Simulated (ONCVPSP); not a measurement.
How hard is this Li ONCV potential?

ONCVPSP 4.0.1 input, shortened (lines: element, Z, core and valence counts, functional; n l f; lmax; l rc ep ncon nbas qcut; lloc lpopt rc5 dvloc0; l nproj debl; icmod fcfact rcfact), PBEsol, scalar-relativistic:

```
  Li 3.00    1    2  -116133      upf
    1    0    2.00
    2    0    0.50
    2    1    0.50
    2
    0    3.55    0.00    4    7    2.30
    1    4.00    0.00    4    7    2.20
    2    3.10    0.24    4    8    3.50
    4    5    2.00    0.00
    0    2    2.30
    1    2    1.50
    2    2    2.30
    3    2.75    1.25
```

For each optimised wave give the share of its norm inside rc, the residual kinetic energy above qcut (Ha) and the cutoffs (Ha) for errors of 10, 1, 0.1 and 0.01 mHa per electron.

```csv
wave,norm inside rc,residual KE,10 mHa,1 mHa,0.1 mHa,0.01 mHa
2s,0.468,3.4e-05,0.3,1.4,2.4,5.8
s projector 2,0.185,5.7e-02,5.8,12.7,14.7,19.9
2p,0.386,7.7e-05,0.7,1.5,2.6,7.1
p projector 2,0.305,1.5e-01,4.2,11.1,13.6,17.1
d projector 1,0.199,3.3e-07,0.9,1.6,3.2,4.2
d projector 2,0.237,1.3e-03,4.4,6.7,20.9,31.1
```

The occupied waves need 1.5 Ha and 2.6 Ha for 1 and 0.1 mHa. The cutoffs count occupied waves only; projector 2 of the s channel, the hardest unoccupied one, needs 13 Ha at the loose tolerance. Note: no bound ghost flagged; GHOST(+) flagged for s at 75.5 eV, d at 576.7 eV.

The ONCVPSP run behind this took 2.9 s of wall time on one thread (processor not recorded). The command was `oncvpsp.x < Li.dat > Li.out`.
